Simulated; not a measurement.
carbon atom (C), triplet.

Here is a job for the program.
Input:
```yaml
crystal:
  periodic: [false, false, false]
  atoms:
    - {symbol: C, position_ang: [0.00000000, 0.00000000, 0.00000000]}
basis:
  gaussian:
    orbitals: def2-SVPD
hamiltonian:
  xc: r2scan
magnetization: {spin_polarized: true, initial_magnetization: 2}
```

**Question.** What total energy does R2SCAN/def2-SVPD run with an electronic-structure code give?

**Answer.** -37.7883 Eh

**Question.** What <S^2> does R2SCAN/def2-SVPD give?

**Answer.** 2.006

**Question.** Estimate the number of basis functions that R2SCAN/def2-SVPD returns for this input.

**Answer.** 20
